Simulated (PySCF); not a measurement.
CH6ClNSi3, SMILES N1=C[Si@@H]([SiH2][SiH2]1)Cl. Heavy atoms are numbered as in [Cl:1][Si@H:2]1[CH:3]=[N:4][SiH2:5][SiH2:6]1. Hydrogens are named by the atom that carries them.

Coordinates come from a PBE0-D3(BJ)/def2-SVP optimisation. The structure was generated by enumeration; whether it is a known compound was not checked.

Method: PBE0/def2-TZVP (PySCF).

ESP charges are fitted to the potential on shells at 1.4 to 2.0 van der Waals radii. Atomic charges (e), one atom of each kind:

```tsv
atom	Mulliken	IAO	ESP fit	Löwdin	meta-Löwdin
Cl1	-0.24	-0.31	-0.15	0.21	-0.29
Si2 (SiH)	0.31	0.61	0.14	-0.10	0.52
C3 (CH)	-0.10	-0.20	0.27	-0.34	-0.15
N4	-0.26	-0.49	-0.49	0.00	-0.42
Si5 (SiH2)	0.24	0.61	0.31	0.14	0.49
Si6 (SiH2)	-0.08	0.08	0.00	0.06	0.04
H on Si2	0.00	-0.10	-0.03	-0.02	-0.07
H on C3	0.12	0.14	0.04	0.13	0.12
H on Si5	-0.01	-0.10	-0.04	-0.02	-0.08
H on Si6	0.02	-0.07	-0.01	-0.01	-0.04
```

Question: Give the Mayer and Wiberg (Löwdin basis) orders of the bonds. (Estimate from the structure and the level; the computed values follow.)

Answer: 
```json
[
 {"bond": "Cl1–Si2", "Mayer": "1.12", "Wiberg": "1.79"},
 {"bond": "Si2–C3", "Mayer": "0.93", "Wiberg": "1.07"},
 {"bond": "C3–N4", "Mayer": "1.90", "Wiberg": "2.36"},
 {"bond": "N4–Si5", "Mayer": "1.07", "Wiberg": "1.27"},
 {"bond": "Si2–Si6", "Mayer": "0.96", "Wiberg": "1.08"},
 {"bond": "Si5–Si6", "Mayer": "0.92", "Wiberg": "1.07"}
]
```
